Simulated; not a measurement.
ClFHOSn, SMILES `[OH][Sn]([F])[Cl]` radical. The species carries charge 0 and has multiplicity 2. Sn: def2 effective core potential.

```
atom   x (Å)   y (Å)   z (Å)
  O1   0.671  -1.040   0.694
 Sn2  -0.263   0.649   0.357
  F3   0.531   1.275  -1.283
 Cl4  -2.496   0.152  -0.081
  H5   1.557  -1.036   0.313
```

**Question.** List the harmonic frequencies (cm⁻¹, unscaled) at PBE0-D4/def2-TZVP. (Estimate.)

**Answer.** The calculation gave: 109, 130, 159, 237, 360, 599, 605, 844, 3845.

**Question.** Is this a minimum?

**Answer.** Yes, all 9 modes are real.

**Question.** Give the ideal-gas thermochemistry at 298.15 K and 1 bar (rigid rotor, harmonic oscillator; point group C1, symmetry number 1).

**Answer.** Zero-point energy 41.2 kJ/mol; H(298) − E = 59.7 kJ/mol; entropy 347.5 J/(mol·K), of which translation 174.3, rotation 113.8, vibration 53.6, electronic 5.8; G(298) − E = -43.9 kJ/mol.

**Question.** And at 400, 500, 600, 800 and 1000 K?

**Answer.** 
```
T (K)  H − E (kJ/mol)  S (J/mol/K)  G − E (kJ/mol)
  400            68.4        372.6           -80.6
  500            77.4        392.7          -118.9
  600            86.7        409.6          -159.1
  800           105.8        437.0          -243.8
 1000           125.3        458.8          -333.5
```

Wall times of runs on this molecule (5 atoms): PBE0-D4/def2-TZVP relaxation, 18 s; PBE0-D4/def2-TZVP vibrational analysis, 43 s. They ran on 4 threads of Intel Xeon Platinum 8488C. The hosts were shared, and the program was a development build.
